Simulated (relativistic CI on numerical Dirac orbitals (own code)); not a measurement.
# Db66+: what numerical and physical settings do to a radial Dirac CI calculation

Reference input:

```
atom Db  Z=105  charge=66  electrons=39
nucleus A=268  rms_radius_fm=5.9599
hamiltonian dirac-coulomb  breit=on  qed=on  c_scale=1
orbitals kli  potential=per-configuration
slater_scale 1
correlation none
mixing on
grid step=0.0125 r_max=2.2
scf mixing=0.4 start=green max_iterations=150 tolerance=2e-08 node_fill=0.05
configurations
  [Kr] 4d3
end
```

Computed lowest total energy -35861.21601 Ha, first excitation 883815.0 cm⁻¹, 10 SCF steps. Runs with settings changed; * marks those that are bad on purpose (the QED terms keep the true α when c is scaled):

```csv
Changed,Outcome,Lowest level,ΔE (Ha),First excitation (cm⁻¹),SCF steps,Message
"speed of light × 2, start potential bare",converged,4d3 4F_3/2,3620,177542.6,10,
"nuclear radius 7.7479 fm, SCF tolerance 1e-05, start potential thomas-fermi",converged,4d3 2D_3/2,27.9,883937.7,8,
Slater scale 0.6,converged,4d3 2D_3/2,0.0412,904161.2,10,
SCF tolerance 1e-06,converged,4d3 2D_3/2,-2.47e-07,883815.0,8,
Slater scale -1 *,converged,4d3 2D_3/2,0.156,790905.1,10,
end of the grid at 0.07 bohr *,not converged,,,,1,SCF of 1s2 2s2 2p6 3s2 3p6 3d10 4s2 4p6 4d3 stopped: an orbital could not be found
```
